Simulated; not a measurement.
The numbers below are computed, except where a source is named.
The lawrencium ion Lr2+, 101 electrons, occupied as [Rn] 5f14 7s1 (the NIST ground configuration).

Code: a radial shooting solver on a logarithmic mesh with Libxc functionals. Model: scalar-relativistic Kohn-Sham, PBEsol, spin-polarised, spherical densities, finite nucleus; open shells are filled with parallel spins first (spin-orbit coupling, left out, can overturn this in heavy ions); Fermi nuclear charge, rms radius 5.95 fm (estimated from 0.836 A^(1/3) + 0.57 fm).

Energy parts (hartree):
part                       energy
total                 -37482.7653
kinetic                46586.4775
electron-nucleus      -97151.8119
Hartree                13655.7180
exchange-correlation    -573.1489

Orbitals (lengths in bohr, moments of r in powers of bohr; r(max) is where P^2 peaks):
1s up: occ. 1; eigenvalue (hartree) -5648.984; <r^2> 0.0001869; r(max) 0.006495
1s down: occ. 1; eigenvalue (hartree) -5648.984; <r^2> 0.0001869; r(max) 0.006495
2s up: occ. 1; eigenvalue (hartree) -1105.832; <r^2> 0.002749; r(max) 0.04016
2s down: occ. 1; eigenvalue (hartree) -1105.832; <r^2> 0.002749; r(max) 0.04016
2p up: occ. 3; eigenvalue (hartree) -876.2291; <r^2> 0.002641; r(max) 0.03567
2p down: occ. 3; eigenvalue (hartree) -876.2289; <r^2> 0.002641; r(max) 0.03567
3s up: occ. 1; eigenvalue (hartree) -289.3314; <r^2> 0.01769; r(max) 0.1148
3s down: occ. 1; eigenvalue (hartree) -289.3313; <r^2> 0.01769; r(max) 0.1148
3p up: occ. 3; eigenvalue (hartree) -227.1657; <r^2> 0.02000; r(max) 0.1206
3p down: occ. 3; eigenvalue (hartree) -227.1656; <r^2> 0.02000; r(max) 0.1206
3d up: occ. 5; eigenvalue (hartree) -182.4162; <r^2> 0.01686; r(max) 0.09921
3d down: occ. 5; eigenvalue (hartree) -182.4161; <r^2> 0.01686; r(max) 0.09921
4s up: occ. 1; eigenvalue (hartree) -78.77008; <r^2> 0.07979; r(max) 0.2544
4s down: occ. 1; eigenvalue (hartree) -78.76983; <r^2> 0.07979; r(max) 0.2544
4p up: occ. 3; eigenvalue (hartree) -58.56526; <r^2> 0.09662; r(max) 0.2778
4p down: occ. 3; eigenvalue (hartree) -58.56496; <r^2> 0.09662; r(max) 0.2778
4d up: occ. 5; eigenvalue (hartree) -41.51310; <r^2> 0.1043; r(max) 0.2802
4d down: occ. 5; eigenvalue (hartree) -41.51277; <r^2> 0.1043; r(max) 0.2802
4f up: occ. 7; eigenvalue (hartree) -24.60019; <r^2> 0.09724; r(max) 0.2384
4f down: occ. 7; eigenvalue (hartree) -24.59993; <r^2> 0.09724; r(max) 0.2384
5s up: occ. 1; eigenvalue (hartree) -18.88926; <r^2> 0.3202; r(max) 0.5141
5s down: occ. 1; eigenvalue (hartree) -18.88904; <r^2> 0.3202; r(max) 0.5141
5p up: occ. 3; eigenvalue (hartree) -12.34042; <r^2> 0.4181; r(max) 0.5788
5p down: occ. 3; eigenvalue (hartree) -12.34019; <r^2> 0.4181; r(max) 0.5788
5d up: occ. 5; eigenvalue (hartree) -6.41364; <r^2> 0.5597; r(max) 0.6430
5d down: occ. 5; eigenvalue (hartree) -6.41316; <r^2> 0.5596; r(max) 0.6429
6s up: occ. 1; eigenvalue (hartree) -3.20842; <r^2> 1.536; r(max) 1.071
6s down: occ. 1; eigenvalue (hartree) -3.20623; <r^2> 1.533; r(max) 1.071
6p up: occ. 3; eigenvalue (hartree) -1.70445; <r^2> 2.528; r(max) 1.315
6p down: occ. 3; eigenvalue (hartree) -1.69682; <r^2> 2.498; r(max) 1.313
5f up: occ. 7; eigenvalue (hartree) -1.04046; <r^2> 1.187; r(max) 0.7629
5f down: occ. 7; eigenvalue (hartree) -1.03820; <r^2> 1.175; r(max) 0.7627
7s up: occ. 1; eigenvalue (hartree) -0.68636; <r^2> 9.823; r(max) 2.663
7s down: occ. 0; eigenvalue (hartree) -0.64601; <r^2> 9.701; r(max) 2.648

The highest occupied level is 7s up at -18.677 eV. Summed over all electrons, <r^2> = 56.74 bohr^2, which gives a Langevin (diamagnetic) susceptibility term of -44.9 x 10^-6 cm^3/mol. The spin density at the nucleus is 596.0 e/bohr^3 (1s 1.8, 2s 0.5, 3s 0.3, 4s -0.2, 5s 0.6, 6s -6.3, 7s 599.3). The electron density at the nucleus is 1.779e+07 e/bohr^3 (large components only). Spin moment in Bohr magnetons: 1. The density falls to 0.001 e/bohr^3 at r = 4.01 bohr.

The calculation behind this took 0.35 s of wall time on one thread (processor not recorded).
